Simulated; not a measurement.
Reaction (formal exchange of groups at a Ge–Si bond): `[CH3][GeH2][SiH2]N` + `C=CF` → `C=[C](F)[GeH2][CH3]` + `N[SiH3]`

Calculated with an electronic-structure code (gas phase, PBE0-D4/def2-TZVP geometries, no zero-point term in ΔE). CCSD(T)/CBS is the MP2 limit (def2-TZVPP, def2-QZVPP) plus CCSD(T) − MP2 in def2-TZVPP, frozen cores. This one scheme is used for every species. Functionals use def2-TZVPP. For Ge outer-core shells are correlated without core-valence functions, which leaves a few kJ/mol of doubt a bond. Scalar relativity is left out up to krypton. Each species was taken in one conformer, which may not be the lowest.

`[CH3][GeH2][SiH2]N`:

```xyz
13

C    -1.591   -0.267    1.289
Ge   -0.808   -0.891   -0.401
Si    1.445   -0.123   -0.641
N     1.652    1.591   -0.588
H    -1.561    0.822    1.338
H    -1.033   -0.670    2.135
H    -2.630   -0.590    1.371
H    -1.675   -0.361   -1.567
H    -0.883   -2.433   -0.452
H     2.255   -0.688    0.474
H     1.986   -0.614   -1.938
H     1.257    2.160   -1.320
H     1.588    2.064    0.299
```

`C=CF`:

```xyz
6

C     0.051   -0.615    0.332
C     0.026    0.538   -0.301
F    -1.108    1.214   -0.509
H    -0.852   -1.071    0.716
H     0.997   -1.120    0.473
H     0.887    1.054   -0.712
```

`C=[C](F)[GeH2][CH3]`:

```xyz
12

C    -1.196    0.276   -1.545
C    -0.677   -0.794   -0.965
F    -0.967   -2.017   -1.462
Ge    0.510   -0.825    0.591
C     0.825    1.005    1.180
H    -1.847    0.195   -2.408
H    -0.971    1.260   -1.156
H    -0.163   -1.662    1.693
H     1.822   -1.515    0.179
H     1.487    1.010    2.047
H     1.292    1.586    0.384
H    -0.116    1.481    1.461
```

`N[SiH3]`:

Z-matrix (Å, degrees):
```
Si
N 1 1.720
H 1 1.486 2 107.9
H 1 1.494 2 116.0 3 -120.3
H 1 1.486 2 107.9 3 119.4
H 2 1.007 1 119.6 3 -168.6
H 2 1.007 1 119.6 3 49.2
```

Task: Is it downhill or uphill in electronic energy at CCSD(T)/CBS, and by how much? (An estimate is asked.)

Result: the program gave: Uphill: ΔE = +22.1 kJ/mol.

Task: What do these levels give: ωB97M-V, PBE, CCSD/def2-TZVPP, HF/def2-QZVPP, MP2/def2-QZVPP, CCSD/CBS(def2)? (Estimate.)

Result: The calculation gave: ωB97M-V 20.7, PBE 33.4, CCSD/def2-TZVPP 19.4, HF/def2-QZVPP 17.3, MP2/def2-QZVPP 17.5, CCSD/CBS(def2) 22.6 kJ/mol.

Largest T1 diagnostic among the species: 0.012.

Wall times of runs on species here (6 to 13 atoms): PBE0-D4/def2-TZVPP single point (4 runs), 0.6 to 4 s each on 2 to 4 threads; B97M-V/def2-TZVPP single point (3 runs), 2 to 9 s each on 2 to 4 threads; PBE0-D4/def2-TZVP relaxation (4 runs), 4 s to 1.7 min each on 2 to 4 threads; MP2/def2-QZVPP single point (3 runs), 5.5 to 37 s each on 2 to 4 threads; CCSD(T)/def2-QZVPP single point, 49 s on 4 threads; CCSD(T)/def2-TZVPP single point (4 runs), 3.6 s to 6.8 min each on 2 to 4 threads. They ran on various Arm Neoverse and Intel Xeon processors (where recorded). Some hosts were shared with other jobs. The program was a development build.
